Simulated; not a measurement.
Relaxations of different proposals for one formula. CH8Si3. Multiplicity 1 throughout.

Level of theory: B3LYP (VWN5)/def2-TZVP, restricted.

```
                    start                                                                                                               first stationary point  final structure  point group  ΔE (kcal/mol)
-  ----------------------  -----------------------------------------------------------------------------------------------------------------------------------  ---------------  -----------  -------------
A       C[Si][SiH2][SiH3]                                                                                                                              minimum       same bonds           C1            9.7
B   [SiH3]/C=[SiH]\[SiH3]              saddle of order 2 (Cs; mode on H; against the end: another conformation, H–Si–C–Si torsions 60/180° against 0/120/180°)       same bonds           C1            3.7
C     C[SiH2][SiH]=[SiH2]                                                                                                                              minimum       same bonds           C1            0.7
D  [SiH2]=C([SiH3])[SiH3]                                             first-order saddle (Cs; mode on H; against the end: another conformation or arrangement)       same bonds          C2v            0.0
E     C=[SiH][SiH2][SiH3]                                                                                                                              minimum       same bonds           Cs            6.3
F    C/[SiH]=[SiH]\[SiH3]                         saddle of order 2 (Cs; mode on H; against the end: another conformation, C–Si–Si–Si torsions 0° against 30°)       same bonds           C1            1.1
G    C[Si](=[SiH2])[SiH3]  saddle of order 2 (Cs; mode on H; against the end: another conformation, H–Si–Si–Si torsions 0/120/180° against 13/22/108/133/179°)       same bonds           C1            2.2
```

A symmetric start tends to keep its symmetry and may stop on a saddle point; such points were followed down their imaginary modes. ΔE is the electronic energy of the final structure above the lowest one found. Bonds are judged by distance (1.2 times the sum of covalent radii, 1.32 for bridging hydrogen, 1.5 where pieces are held stiffly; atoms across a flat four-ring of two O, N, S or halogen bridges, and doubly bridged s-block atoms, are not joined). These are local relaxations, not a global search. Each isomer stands in the conformation that its start led to.
